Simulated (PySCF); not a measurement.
Compound: [RuCp(CO)2(N2)]+, C₇H₅N₂O₂Ru (charge +1 and singlet state).
SMILES: `N#[N]->[Ru+2]1234(<-[C-]#[O+])(<-[C-]#[O+])<-[cH]5[cH]->1[cH]->2[cH-]->3[cH]->45`

Level of theory: TDDFT CAM-B3LYP/def2-SVPD, vertical, gas phase, core orbitals frozen in the response, def2 core potentials past Kr (PySCF 2.14.0, density-fitted response routines). Isolated species at its PBE0-D3(BJ)/def2-SVP geometry, gas phase. Spin–orbit coupling is left out.

```tsv
state	λ (nm)	E (eV)	f	main configurations (H = HOMO, L = LUMO)
S1	307.4	4.03	0.0023	H→L (88%)
S2	279.4	4.44	0.0010	H-2→L (44%), H-1→L (43%)
S3	259.2	4.78	0.027	H-1→L (35%), H-2→L (28%), H→L+1 (14%)
S4	251.2	4.94	0.0080	H→L+1 (54%), H-2→L (19%), H→L+3 (9%)
S5	243.3	5.09	0.0000	H-1→L+1 (68%), H-1→L+3 (12%)
S6	229.8	5.39	0.0001	H-2→L+1 (67%), H-2→L+3 (11%), H-2→L+6 (8%)
S7	218.5	5.68	0.0034	H→L+2 (76%)
S8	213.2	5.82	0.0064	H→L+4 (62%), H→L+2 (9%)
S9	210.5	5.89	0.0050	H-1→L+4 (31%), H-3→L (16%), H→L+6 (12%)
S10	208.8	5.94	0.0028	H-3→L (54%), H→L+4 (9%)
```

Triplets (Tamm–Dancoff): T1 3.58 eV, H→L (86%); T2 3.92 eV, H-1→L (68%), H-2→L (22%); T3 4.20 eV, H→L+1 (35%), H-2→L (33%), H-1→L (15%); T4 4.27 eV, H→L+1 (39%), H-2→L (38%).

The lowest singlet comes at 307 nm (389 kJ/mol) in the ultraviolet; it is very weak; its leading configuration is HOMO→LUMO (88%). The strongest level in the table is S3 at 4.78 eV (259 nm, f = 0.027). For S1 the Löwdin share of ruthenium is 45% in HOMO and 48% in LUMO; for S3 the Löwdin share of ruthenium is 48% in HOMO-1 and 48% in LUMO. The listed states span 1.90 eV, and the widest gap between neighbours is 0.40 eV (S1 to S2). Of the 10 states listed, 1 reaches f = 0.01 and 2 stay under 0.0005. Singlets were solved by full linear response, triplets in the Tamm–Dancoff approximation.

Time: 5.8 min wall (with the writing of density and orbital grids); peak memory 1.9 GiB. Hardware: an AMD EPYC with one thread, on a shared host.
